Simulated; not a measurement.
Np XXI, 73 electrons, occupied as [Xe] 4f14 5d5.

Calculated with a radial shooting solver on a logarithmic mesh with Libxc functionals: Dirac Kohn-Sham, exchange-only PBE, spin-unpolarised, spherical densities, finite nucleus; open shells fill j = l - 1/2 first; Fermi nuclear charge, rms radius 5.7436 fm.

Energy parts (hartree):
total: -28718.9836
kinetic: 35359.2515
electron-nucleus: -73119.2160
Hartree: 9507.5785
exchange: -466.5976

Orbitals (lengths in bohr, moments of r in powers of bohr):
orbital  occ.  eigenvalue (hartree)      <r>  small-component weight
1s1/2       2             -4379.483  0.01344                1.30e-01
2s1/2       2             -834.3281  0.05561                3.08e-02
2p1/2       2             -806.2736  0.04494                3.10e-02
2p3/2       4             -657.8357  0.05530                2.61e-02
3s1/2       2             -223.0905   0.1448                1.06e-02
3p1/2       2             -210.1399   0.1359                1.06e-02
3p3/2       4             -175.8105   0.1545                9.14e-03
3d3/2       4             -155.0694   0.1331                9.03e-03
3d5/2       6             -148.1386   0.1386                8.67e-03
4s1/2       2             -68.61971   0.3138                3.88e-03
4p1/2       2             -62.72243   0.3117                3.79e-03
4p3/2       4             -53.66572   0.3480                3.24e-03
4d3/2       4             -44.21060   0.3437                3.03e-03
4d5/2       6             -42.54137   0.3544                2.90e-03
4f5/2       6             -30.11599   0.3407                2.56e-03
4f7/2       8             -29.67198   0.3459                2.51e-03
5s1/2       2             -26.52588   0.6342                1.35e-03
5p1/2       2             -24.12966   0.6528                1.27e-03
5p3/2       4             -21.70863   0.7167                1.11e-03
5d3/2       4             -18.02831   0.7656                9.63e-04
5d5/2       1             -17.61505   0.7837                9.30e-04

The highest occupied level is 5d5/2 at -479.33 eV. The electron density at the nucleus is 6.753e+06 e/bohr^3. For comparison, the ionisation energy in NIST's Atomic Spectra Database is 495 eV (theoretical). In exact Kohn-Sham theory the highest level is minus the ionisation energy; the functional's error, spin-orbit coupling or QED terms that a run lacks, the filling of open shells and the uncertainty of a tabulated value can all part the two. The density falls to 0.001 e/bohr^3 at r = 1.76 bohr.

Beside tabulated values, note that spin-unpolarised runs miss the spin-polarisation part of the exchange energy of open shells.

Timing: the run behind this took 0.14 s (wall time) on one thread (processor not recorded).
